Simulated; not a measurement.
Species: neutral aluminium. Configuration: [Ne] 3p1 4s2 (not the ground configuration). All-electron calculation, Dirac Kohn-Sham, PBE, spin-unpolarised, spherical densities, point nucleus; open shells fill j = l - 1/2 first. Program: a radial shooting solver on a logarithmic mesh with Libxc functionals.

Normalised radial functions P(r) = r R(r) (large component), r in bohr:

| r | 3p1/2 | 3p3/2 |
|---|---|---|
| 0.008681 | 0.0014 | 0.0013 |
| 0.01139 | 0.0024 | 0.0023 |
| 0.01496 | 0.0040 | 0.0038 |
| 0.01963 | 0.0065 | 0.0063 |
| 0.02556 | 0.0106 | 0.0103 |
| 0.03355 | 0.0173 | 0.0169 |
| 0.04404 | 0.0277 | 0.0272 |
| 0.05781 | 0.0437 | 0.0430 |
| 0.07587 | 0.0671 | 0.0663 |
| 0.0988 | 0.0987 | 0.0978 |
| 0.1297 | 0.1411 | 0.1401 |
| 0.1702 | 0.1914 | 0.1904 |
| 0.2234 | 0.2425 | 0.2416 |
| 0.2909 | 0.2800 | 0.2796 |
| 0.3819 | 0.2868 | 0.2869 |
| 0.5012 | 0.2393 | 0.2403 |
| 0.6579 | 0.1232 | 0.1250 |
| 0.8636 | -0.0595 | -0.0570 |
| 1.124 | -0.2760 | -0.2732 |
| 1.476 | -0.4892 | -0.4869 |
| 1.937 | -0.6260 | -0.6246 |
| 2.543 | -0.6276 | -0.6276 |
| 3.311 | -0.4999 | -0.5008 |
| 4.346 | -0.3123 | -0.3135 |
| 5.705 | -0.1448 | -0.1458 |
| 7.488 | -0.0453 | -0.0457 |
| 9.829 | -0.0084 | -0.0086 |
| 12.8 | -0.0009 | -0.0009 |
| 16.8 | 0.0000 | 0.0000 |

3p1/2: eigenvalue -8.322 eV, 1 radial node at r = 0.797 bohr, <r> = 2.72 bohr, 90 % of the charge inside 4.21 bohr. 3p3/2 (empty): eigenvalue -8.291 eV, 1 radial node at r = 0.800 bohr, <r> = 2.72 bohr, 90 % of the charge inside 4.22 bohr.

Time and hardware: the run behind this needed 0.07 s on one thread (processor not recorded).
